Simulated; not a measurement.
A set of 12 reactions (ligand exchange), with CCSD(T)/CBS values in kJ/mol:

```json
{"reaction": "`Cl[SiH](Cl)[GeH3]` + `N[SiH](O)O` → `O[SiH](O)N[SiH](Cl)Cl` + GeH₄", "ΔE": "-63.3"}
{"reaction": "`[OH][AlH][Zn][F]` + HCl → `[F][Zn][Cl]` + `[OH][AlH2]`", "ΔE": "-72.7"}
{"reaction": "`[CH3][InH][Br]` + NH₃ → `[NH2][InH][Br]` + CH₄", "ΔE": "-33.5"}
{"reaction": "`CC(=N)SBO` + `OBF` → `OBOBF` + `CC(=N)S`", "ΔE": "-43.3"}
{"reaction": "`OCBO[SiH3]` + HBr → `OCBBr` + `O[SiH3]`", "ΔE": "40.8"}
{"reaction": "`CSB[SiH3]` + `[SiH3]S` → `[SiH3]BS[SiH3]` + CH₃SH", "ΔE": "16.5"}
{"reaction": "`CO[SiH2][SiH](O)F` + NH₃ → `N[SiH2][SiH](O)F` + CH₃OH", "ΔE": "44.2"}
{"reaction": "`O[SiH](F)S` + H–F → `F[SiH](F)S` + H₂O", "ΔE": "-35.3"}
{"reaction": "`CNB(N)O` + H₂Te → `NB(O)[TeH]` + CH₃NH₂", "ΔE": "43.4"}
{"reaction": "`C[SiH2]C(N)F` + `BNC` → `BN(C)[SiH2]C` + `NCF`", "ΔE": "-65.1"}
{"reaction": "`C=C[CH2][GeH]([F])[F]` + HCl → `[F][GeH]([F])[Cl]` + `C=CC`", "ΔE": "-66.0"}
{"reaction": "`O=CB(F)[SiH3]` + NH₃ → `NB(F)[SiH3]` + `C=O`", "ΔE": "-142.4"}
```

Program: an electronic-structure code. Geometries: PBE0-D4/def2-TZVP. ΔE: electronic, gas phase. CCSD(T)/CBS is the MP2 limit (def2-TZVPP, def2-QZVPP) plus CCSD(T) − MP2 in def2-TZVPP, frozen cores. This one scheme is used for every species. Functionals use def2-TZVPP. B3LYP here is the variant with VWN-RPA as its local correlation; programs differ in this. def2 core potentials past Kr. For Br, Ge, In, Te outer-core shells are correlated without core-valence functions, which leaves a few kJ/mol of doubt a bond. Scalar relativity is left out up to krypton. One conformer a species, not always the lowest.

Give the mean, mean absolute and largest difference (level minus CCSD(T)/CBS, kJ/mol) for: PBE-D4, r2SCAN-D4, PBE0-D4, B3LYP-D4, ωB97M-V, B2PLYP, PBE, r2SCAN, PBE0, B3LYP, SCS-MP2/def2-TZVPP, CCSD(T)/def2-TZVPP, SCS-MP2/def2-QZVPP, CCSD/CBS(def2). (An estimate is asked.)

The program gave:
| level | mean | mean absolute | largest |
| --- | --- | --- | --- |
| PBE-D4 | 4.1 | 8.3 | 26.4 |
| r2SCAN-D4 | 0.3 | 4.3 | -10.2 |
| PBE0-D4 | 2.0 | 5.6 | 14.6 |
| B3LYP-D4 | 1.3 | 4.2 | 13.3 |
| ωB97M-V | 0.4 | 4.1 | 8.0 |
| B2PLYP | -0.1 | 3.8 | -10.1 |
| PBE | 4.1 | 9.0 | 26.1 |
| r2SCAN | 0.2 | 4.7 | -11.5 |
| PBE0 | 1.9 | 6.3 | 14.2 |
| B3LYP | 1.4 | 6.5 | 12.9 |
| SCS-MP2/def2-TZVPP | -1.6 | 3.0 | -7.0 |
| CCSD(T)/def2-TZVPP | 0.7 | 2.0 | 4.8 |
| SCS-MP2/def2-QZVPP | -2.2 | 3.2 | -6.9 |
| CCSD/CBS(def2) | -0.5 | 1.8 | -5.1 |

The largest T1 diagnostic in the set is 0.016, for `[OH][AlH][Zn][F]` (customary mark 0.02).

CCSD(T)/CBS is a level of theory with its own doubt, and the functionals carry their triple-zeta basis error, so these figures describe this set and don't rank the functionals.

Wall times of runs on species here (2 to 15 atoms): PBE-D4/def2-TZVPP single point (45 runs), 0.2 to 4.9 s each on 2 to 4 threads, plus one NVIDIA H100 GPU for 3 of the runs; r2SCAN-D4/def2-TZVPP single point (45 runs), 0.45 to 8.1 s each on 2 to 4 threads, plus one NVIDIA H100 GPU for 3 of the runs; CCSD(T)/def2-TZVPP single point (43 runs), 0.25 s to 13 min each on 2 to 4 threads, plus one NVIDIA H100 GPU for 4 of the runs; PBE0-D4/def2-TZVP vibrational analysis (38 runs), 0.8 s to 3.7 min each on 2 to 4 threads, plus one NVIDIA H100 GPU for one of the runs. They ran on various AMD EPYC, Arm Neoverse and Intel Xeon processors (where recorded). Some hosts and some GPUs were shared, so the times are rough. The program was a development build.
